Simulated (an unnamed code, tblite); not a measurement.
Spin states of the cluster Ge₂C₃, each relaxed with PBE-D4/def2-SVP in the unnamed code. Electronic energies in the gas phase.

The xTB rows come from tblite. The structure comes from a short search, and lower isomers may exist.

Singlet geometry (D∞h within 0.1 Å):

```xyz
5

Ge    3.0291    0.6186    0.1433
Ge   -3.0263   -0.6245   -0.1717
C    -1.2773   -0.2516   -0.0550
C    -0.0010    0.0020    0.0110
C     1.2755    0.2555    0.0724
```

Triplet geometry (D∞h within 0.1 Å):

Cartesian coordinates in Å:
```
Ge -2.1492 -1.0868 -2.0389
Ge 2.1576 1.0727 2.0374
C 0.8822 0.4510 0.8451
C -0.0029 0.0054 0.0003
C -0.8878 -0.4422 -0.8439
```

Quintet geometry (D∞h within 0.1 Å):

```xyz
5

Ge   -1.6488    2.3556    1.4859
Ge    1.6503   -2.3558   -1.4839
C     0.6629   -0.9473   -0.5976
C    -0.0007    0.0001   -0.0009
C    -0.6637    0.9474    0.5965
```

⟨S²⟩: triplet 2.01 at PBE0-D4/def2-TZVP (pure 2.00), quintet 6.03 at PBE0-D4/def2-TZVP (pure 6.00).

Run but left out: HF/STO-3G (singlet: restricted singlet, unstable in another Hartree–Fock run and untested here); HF/def2-TZVP (singlet: restricted singlet, unstable towards broken spin symmetry); MP2/def2-TZVP (triplet: ⟨S²⟩ 2.70, where a pure state has 2.00); MP2/def2-TZVP (quintet: ⟨S²⟩ 6.38, where a pure state has 6.00).

Only these spin states were relaxed.

(1) Estimate which spin state lies lowest at each of these levels, and by how much: GFN1-xTB; GFN2-xTB; PBE-D4/def2-TZVP; BLYP-D4/def2-TZVP; r2SCAN-D4/def2-TZVP; r2SCANh-D4/def2-TZVP; PBE0-D4/def2-TZVP.

Answers

(1) 
| level | triplet − singlet (kJ/mol) | quintet − singlet (kJ/mol) | lowest of these |
| --- | --- | --- | --- |
| GFN1-xTB | 166.1 | 370.9 | singlet |
| GFN2-xTB | 163.8 | 371.6 | singlet |
| PBE-D4/def2-TZVP | 134.5 | 260.1 | singlet |
| BLYP-D4/def2-TZVP | 135.8 | 266.3 | singlet |
| r2SCAN-D4/def2-TZVP | 121.6 | 242.3 | singlet |
| r2SCANh-D4/def2-TZVP | 118.5 | 239.5 | singlet |
| PBE0-D4/def2-TZVP | 124.9 | 251.9 | singlet |

Change of the quintet − singlet gap on mixing in exact exchange, in kJ/mol: PBE to PBE0 (25 % exact exchange) -8.2; r2SCAN to r2SCANh (10 % exact exchange) -2.8. The xTB methods have no term that favours high spin, so they put low spin too low.

Wall times with 5 atoms in the input: PBE-D4/def2-TZVP single point in the unnamed code (3 runs), 1.4 to 11 s each on 4 threads; BLYP-D4/def2-TZVP single point in the unnamed code (3 runs), 1.8 to 11 s each on 4 threads; PBE-D4/def2-SVP relaxation in the unnamed code (3 runs), 1.6 to 18 s each on 4 threads; PBE0-D4/def2-TZVP single point in the unnamed code (3 runs), 3 to 20 s each on 4 threads; r2SCAN-D4/def2-TZVP single point in the unnamed code (3 runs), 2.9 to 48 s each on 4 threads; r2SCANh-D4/def2-TZVP single point in the unnamed code (3 runs), 3.6 to 80 s each on 4 threads. They ran on Arm Neoverse V2. The hosts were shared, so the times are rough. The unnamed code was a development build.
